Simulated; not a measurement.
The numbers below are computed, except where a source is named.
Species: Es64+. Configuration: [Ar] 3d10 4s2 4p5.

Code: a radial shooting solver on a logarithmic mesh with Libxc functionals. Model: Dirac Kohn-Sham, BLYP, spin-unpolarised, spherical densities, finite nucleus; open shells fill j = l - 1/2 first; Fermi nuclear charge, rms radius 5.85 fm (estimated from 0.836 A^(1/3) + 0.57 fm).

Energy parts (eV):
total: -828806.52
kinetic: 1084296.66
electron-nucleus: -2038635.95
Hartree: 136154.67
exchange-correlation: -10621.90

Orbitals (lengths in bohr, moments of r in powers of bohr):
[
 {"orbital": "1s1/2", "occ.": "2", "eigenvalue (eV)": "-142575.2", "<r^4>": "1.315e-07", "<1/r>": "140.5"},
 {"orbital": "2s1/2", "occ.": "2", "eigenvalue (eV)": "-30584.93", "<r^4>": "0.00001701", "<1/r>": "36.23"},
 {"orbital": "2p1/2", "occ.": "2", "eigenvalue (eV)": "-29751.00", "<r^4>": "9.452e-06", "<1/r>": "36.28"},
 {"orbital": "2p3/2", "occ.": "4", "eigenvalue (eV)": "-24187.41", "<r^4>": "0.00002036", "<1/r>": "24.86"},
 {"orbital": "3s1/2", "occ.": "2", "eigenvalue (eV)": "-10655.01", "<r^4>": "0.0005679", "<1/r>": "13.28"},
 {"orbital": "3p1/2", "occ.": "2", "eigenvalue (eV)": "-10279.82", "<r^4>": "0.0004699", "<1/r>": "13.20"},
 {"orbital": "3p3/2", "occ.": "4", "eigenvalue (eV)": "-8925.727", "<r^4>": "0.0007970", "<1/r>": "10.17"},
 {"orbital": "3d3/2", "occ.": "4", "eigenvalue (eV)": "-8355.359", "<r^4>": "0.0004831", "<1/r>": "10.04"},
 {"orbital": "3d5/2", "occ.": "6", "eigenvalue (eV)": "-8089.011", "<r^4>": "0.0005582", "<1/r>": "9.484"},
 {"orbital": "4s1/2", "occ.": "2", "eigenvalue (eV)": "-5140.952", "<r^4>": "0.007982", "<1/r>": "6.330"},
 {"orbital": "4p1/2", "occ.": "2", "eigenvalue (eV)": "-4972.348", "<r^4>": "0.007573", "<1/r>": "6.256"},
 {"orbital": "4p3/2", "occ.": "3", "eigenvalue (eV)": "-4505.507", "<r^4>": "0.01116", "<1/r>": "5.193"}
]

The highest occupied level is 4p3/2 at -4505.5 eV. The density falls to 0.001 e/bohr^3 at r = 0.72 bohr.

The run behind this took 0.07 s of wall time on one thread (processor not recorded).
